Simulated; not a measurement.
```yaml
crystal:
  periodic: [false, false, false]
  atoms:
    - {symbol: F, position_ang: [-2.355139, 0.296255, 0.531791]}
    - {symbol: B, position_ang: [-0.943291, 0.181843, 0.322273]}
    - {symbol: N, position_ang: [0.413958, 0.452241, 0.635489]}
    - {symbol: C, position_ang: [0.440585, -0.286467, -0.610775]}
    - {symbol: F, position_ang: [0.650496, -1.709733, -0.566644]}
    - {symbol: H, position_ang: [1.023702, 0.792706, 1.427052]}
    - {symbol: H, position_ang: [0.843497, 0.096975, -1.532300]}
basis:
  gaussian: {orbitals: def2-TZVP}
total_charge: 1
magnetization: {spin_polarized: true, initial_magnetization: 1}
hamiltonian: {xc: {name: BLYP}, dispersion: d3bjatm, pseudopotentials: {relativity: none}}
relax: {f_tol: 0.001, max_steps: 1}
```

```sh
$ dft run in.yaml --threads 2 --pin off --events-out ev --progress --plain --max-ram 4352MiB
```

Shortened log:

```
Functional definition: BLYP
  name "BLYP"
  cite "Becke, Phys. Rev. A 38, 3098 (1988) doi:10.1103/PhysRevA.38.3098"
  cite "Lee, Yang & Parr, Phys. Rev. B 37, 785 (1988) doi:10.1103/PhysRevB.37.785"
  parameter beta = 0.0042
  parameter a = 0.04918
  parameter b = 0.132
  parameter c = 0.2533
  parameter d = 0.349
  exchange = b88_x(beta = beta)
  correlation = lyp_c(a = a, b = b, c = c, d = d)
904 factors; their error is unknown
mean field evaluation 1: about -8646.6957 eV, gradient 7.0e1 eV
mean field evaluation 2: about -8591.7917 eV, gradient 1.4e2 eV
mean field evaluation 4: about -8661.4621 eV, gradient 1.3e1 eV
mean field evaluation 8: about -8662.0993 eV, gradient 6.7e-1 eV
mean field evaluation 16: about -8662.0828 eV, gradient 4.5e-3 eV
mean field -8662.08281102 eV, -318.3256719343 hartree, gradient 2.7e-5 eV, S^2 0.751543; 1 other end points of the search recorded, 0 dependent functions left out
the calculation of the forces begins
reference -8662.08308594 eV, -318.3256820376 hartree; 19, 18 occupied and 148, 149 virtual orbitals, 904 factors
relax step   1: F+E_penalty+E_count = -8662.28127456 eV  Δ(F+E_penalty+E_count) = +0.000e0 eV  max|allowed force component| = 5.309e0 eV/Å  Δτ_max = 0.0000 Å  (49 SCF iters, accepted)
Error: geometry relaxation did not converge after 1 steps: max|allowed force component| = 5.31e0 eV/Å (threshold 1.0e-3). Raise `relax.max_steps` over both its present limit and 1, loosen `relax.f_tol`, or start from a geometry closer to equilibrium. Where this run's directory can be resumed (`checkpoint.write`), a resume goes on for up to `relax.max_steps` more
```

In this input the relaxation is allowed too few steps for its threshold. The calculation stopped without meeting its thresholds.

The run that failed lasted 4.4 s of wall time on 2 threads of Arm Neoverse V1. The host was shared with other jobs. The program was a development build.
